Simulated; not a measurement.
Input file for Al2(mu-H)2(Cl)4 (Al2Cl4H2), SMILES [Cl][AlH][Cl].[AlH]([Cl])[Cl] (of the two monomers; the molecule is their bridged dimer), neutral, multiplicity 1, B3LYP-D3(BJ)/def2-SVP.

Input:
```yaml
crystal:
  periodic: [false, false, false]
  atoms:
    - {symbol: Al, position_ang: [0.00000000, -0.00000000, 1.33241320]}
    - {symbol: Al, position_ang: [-0.00000000, 0.00000000, -1.33241320]}
    - {symbol: H, position_ang: [-1.18764962, -0.00000000, -0.00000000]}
    - {symbol: Cl, position_ang: [-0.00000000, 1.84260108, 2.13102297]}
    - {symbol: Cl, position_ang: [-0.00000000, -1.84260109, 2.13102295]}
    - {symbol: H, position_ang: [1.18764962, 0.00000000, 0.00000000]}
    - {symbol: Cl, position_ang: [0.00000000, 1.84260109, -2.13102295]}
    - {symbol: Cl, position_ang: [0.00000000, -1.84260108, -2.13102297]}
basis:
  gaussian:
    orbitals: def2-SVP
hamiltonian:
  xc: b3lyp
  dispersion: d3bj
relax: {f_tol: 0.002, max_steps: 200}
```

Program output:

```
WARN dft: RAYON_NUM_THREADS=2 ignored (pool sized by the plan → 2); use --threads N
Functional definition: B3LYP
integrals: 0.07 GiB planned
1132 factors; integrals over basis functions are off by at most 2.7e-4 eV
mean field: 0.74 GiB planned
mean field evaluation 1: about -63306.4764 eV, gradient 2.1e1 eV
mean field evaluation 2: about -63306.7526 eV, gradient 1.8e1 eV
mean field evaluation 4: about -63307.5589 eV, gradient 6.0e-1 eV
mean field evaluation 8: about -63307.5564 eV, gradient 1.2e-3 eV
mean field -63307.55642044 eV, -2326.5097870483 hartree, gradient 2.6e-5 eV, S^2 0.000000; 0 other end points of the search recorded, 0 dependent functions left out
the calculation of the forces begins
reference -63307.55669807 eV, -2326.5097972507 hartree; 48, 48 occupied and 70, 70 virtual orbitals, 1132 factors
relax step   1: F+E_penalty+E_count = -63308.15668786 eV  Δ(F+E_penalty+E_count) = +0.000e0 eV  max|allowed force component| = 2.584e0 eV/Å  Δτ_max = 0.0000 Å  (23 SCF iters, accepted)
these checks for a lower state are left out or cut short: starts, cluster_reference, orbital_swaps, neighbouring_geometries, increment
integrals: 0.07 GiB planned
1132 factors; integrals over basis functions are off by at most 3.4e-4 eV
mean field: 0.74 GiB planned
mean field evaluation 16: about -63307.9671 eV, gradient 2.7e-1 eV
mean field -63307.96766412 eV, -2326.5248999746 hartree, gradient 9.8e-6 eV, S^2 0.000000; 0 other end points of the search recorded, 0 dependent functions left out
the calculation of the forces begins
reference -63307.96794809 eV, -2326.5249104103 hartree; 48, 48 occupied and 70, 70 virtual orbitals, 1132 factors
relax step   2: F+E_penalty+E_count = -63308.54463131 eV  Δ(F+E_penalty+E_count) = -3.879e-1 eV  max|allowed force component| = 2.097e-1 eV/Å  Δτ_max = 0.1160 Å  (26 SCF iters, accepted)
these checks for a lower state are left out or cut short: starts, cluster_reference, orbital_swaps, neighbouring_geometries, increment
integrals: 0.07 GiB planned
1132 factors; integrals over basis functions are off by at most 3.4e-4 eV
mean field: 0.73 GiB planned
mean field -63307.97538116 eV, -2326.5251835705 hartree, gradient 4.1e-6 eV, S^2 0.000000; 0 other end points of the search recorded, 0 dependent functions left out
the calculation of the forces begins
reference -63307.97566443 eV, -2326.5251939806 hartree; 48, 48 occupied and 70, 70 virtual orbitals, 1132 factors
relax step   3: F+E_penalty+E_count = -63308.55173146 eV  Δ(F+E_penalty+E_count) = -7.100e-3 eV  max|allowed force component| = 9.630e-2 eV/Å  Δτ_max = 0.0292 Å  (26 SCF iters, accepted)
these checks for a lower state are left out or cut short: starts, cluster_reference, orbital_swaps, neighbouring_geometries, increment
integrals: 0.07 GiB planned
1132 factors; integrals over basis functions are off by at most 3.4e-4 eV
mean field: 0.74 GiB planned
mean field evaluation 32: about -63307.9742 eV, gradient 2.6e-2 eV
mean field -63307.97420685 eV, -2326.5251404156 hartree, gradient 4.5e-6 eV, S^2 0.000000; 0 other end points of the search recorded, 0 dependent functions left out
the calculation of the forces begins
reference -63307.97448973 eV, -2326.5251508113 hartree; 48, 48 occupied and 70, 70 virtual orbitals, 1132 factors
relax step   4: F+E_penalty+E_count = -63308.55342313 eV  Δ(F+E_penalty+E_count) = -1.692e-3 eV  max|allowed force component| = 1.756e-2 eV/Å  Δτ_max = 0.0131 Å  (26 SCF iters, accepted)
these checks for a lower state are left out or cut short: starts, cluster_reference, orbital_swaps, neighbouring_geometries, increment
integrals: 0.07 GiB planned
1132 factors; integrals over basis functions are off by at most 3.4e-4 eV
mean field: 0.73 GiB planned
mean field -63307.97516638 eV, -2326.5251756778 hartree, gradient 6.2e-5 eV, S^2 0.000000; 0 other end points of the search recorded, 0 dependent functions left out
the calculation of the forces begins
reference -63307.97544945 eV, -2326.5251860801 hartree; 48, 48 occupied and 70, 70 virtual orbitals, 1132 factors
relax step   5: F+E_penalty+E_count = -63308.55350549 eV  Δ(F+E_penalty+E_count) = -8.237e-5 eV  max|allowed force component| = 6.697e-3 eV/Å  Δτ_max = 0.0031 Å  (19 SCF iters, accepted)
these checks for a lower state are left out or cut short: starts, cluster_reference, orbital_swaps, neighbouring_geometries, increment
integrals: 0.07 GiB planned
1132 factors; integrals over basis functions are off by at most 3.4e-4 eV
mean field: 0.74 GiB planned
mean field -63307.97507002 eV, -2326.5251721366 hartree, gradient 1.5e-5 eV, S^2 0.000000; 0 other end points of the search recorded, 0 dependent functions left out
the calculation of the forces begins
reference -63307.97535305 eV, -2326.5251825378 hartree; 48, 48 occupied and 70, 70 virtual orbitals, 1132 factors
relax step   6: F+E_penalty+E_count = -63308.55351175 eV  Δ(F+E_penalty+E_count) = -6.258e-6 eV  max|allowed force component| = 7.128e-4 eV/Å  Δτ_max = 0.0006 Å  (18 SCF iters, accepted)
integrals: 0.07 GiB planned
1132 factors; integrals over basis functions are off by at most 3.4e-4 eV
mean field: 0.74 GiB planned
mean field -63307.97507002 eV, -2326.5251721366 hartree, gradient 1.5e-5 eV, S^2 0.000000; 1 other end points of the search recorded, 0 dependent functions left out
the calculation of the forces begins
reference -63307.97535305 eV, -2326.5251825378 hartree; 48, 48 occupied and 70, 70 virtual orbitals, 1132 factors
Total energy: -63308.55379478 eV, -2326.5464398792 hartree
Atom 0 at     0.000000    -0.000000     1.282078 Å, force     0.000000    -0.000000     0.000713 eV/Å
Atom 1 at    -0.000000     0.000000    -1.282078 Å, force     0.000000     0.000000    -0.000713 eV/Å
Atom 2 at    -1.156342    -0.000000     0.000000 Å, force    -0.000218     0.000000    -0.000000 eV/Å
Atom 3 at    -0.000000     1.849322     2.255876 Å, force    -0.000000    -0.000073    -0.000118 eV/Å
Atom 4 at     0.000000    -1.849322     2.255876 Å, force     0.000000     0.000073    -0.000118 eV/Å
Atom 5 at     1.156342    -0.000000     0.000000 Å, force     0.000218    -0.000000     0.000000 eV/Å
Atom 6 at     0.000000     1.849322    -2.255876 Å, force    -0.000000    -0.000073     0.000118 eV/Å
Atom 7 at    -0.000000    -1.849322    -2.255876 Å, force    -0.000000     0.000073     0.000118 eV/Å
Dipole moment:    -0.000000    -0.000000    -0.000000 e Å
```

The run converged.

Cost: about 30 core-seconds (a rough figure).
